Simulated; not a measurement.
Basis sets compared for Be porphine (C₂₀H₁₂BeN₄). Total charge 0; singlet. Geometry PBE-D4/def2-SVP. The program on 2 threads of AMD EPYC 7R13 on a shared host and a share (18 GiB) of an NVIDIA H100 80GB HBM3; times are rough, and most runs start from earlier orbitals.

```xyz
37

C    -2.921   -1.884   -2.451
C    -3.644   -1.771   -1.294
C    -2.773   -1.134   -0.336
C    -3.168   -0.851    0.964
C    -2.337   -0.237    1.890
C    -2.755    0.055    3.240
C    -1.684    0.651    3.851
C    -0.637    0.709    2.860
C     0.613    1.254    3.121
C     1.625    1.313    2.174
C     2.923    1.880    2.452
C     3.647    1.765    1.297
C     2.775    1.129    0.338
C     3.169    0.847   -0.963
C     2.336    0.238   -1.890
C     2.753   -0.051   -3.242
C     1.682   -0.644   -3.853
C     0.635   -0.704   -2.862
C    -0.614   -1.251   -3.122
C    -1.625   -1.314   -2.173
N    -1.525   -0.849   -0.870
N     1.030   -0.162   -1.648
N     1.526    0.847    0.871
N    -1.031    0.163    1.647
H    -3.220   -2.311   -3.416
H    -4.675   -2.084   -1.088
H    -4.186   -1.124    1.273
H    -3.746   -0.175    3.649
H    -1.592    1.025    4.878
H     0.809    1.657    4.123
H     3.221    2.308    3.417
H     4.678    2.075    1.091
H     4.188    1.119   -1.272
H     3.744    0.180   -3.650
H     1.588   -1.015   -4.881
H    -0.811   -1.653   -4.125
Be    0.000    0.000   -0.001
```

Single mean-field runs in def2-SVP, def2-TZVP are fitted with def2-universal-jkfit.

Binding counts from free atoms (C triplet, N quartet, H doublet, Be singlet) in the same basis, without a counterpoise term.

| level | functions | energy (Eh) | HOMO (eV) | LUMO (eV) | binding per atom (eV) | wall time |
| --- | --- | --- | --- | --- | --- | --- |
| PBE-D4/def2-SVP | 405 | -1001.3537 | -5.01 | -2.84 | 5.79 | 3.4 s |
| PBE0-D4/def2-SVP | 405 | -1001.3995 | -5.61 | -2.33 | 5.62 | 4.2 s |

(1) Estimate the rows for PBE-D4/def2-TZVP (with forces), PBE0-D4/def2-TZVP (with forces).

Answers

(1) 
| level | functions | energy (Eh) | HOMO (eV) | LUMO (eV) | binding per atom (eV) | wall time |
| --- | --- | --- | --- | --- | --- | --- |
| PBE-D4/def2-TZVP (with forces) | 835 | -1002.3990 | -5.06 | -2.91 | 5.68 | 6 s |
| PBE0-D4/def2-TZVP (with forces) | 835 | -1002.4391 | -5.61 | -2.37 | 5.52 | 7.5 s |
